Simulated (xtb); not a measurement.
xtb input:

```bash
xtb mol.xyz --gfn 1 --opt tight --chrg 0 --uhf 0
```
mol.xyz:
```
6

O      1.51949972    -0.19014631     0.06236824
C      0.32979912    -0.04127022     0.01353669
C     -1.00244061    -0.54943688    -0.04873661
C     -0.83702727     0.77962319    -0.02676480
H     -1.73980978    -1.33933751    -0.08892498
H     -1.35817539     1.72701145    -0.03823258
```

**Question.** Predict the final energy.

**Answer.** -12.00729 Eh (GFN1-xTB).
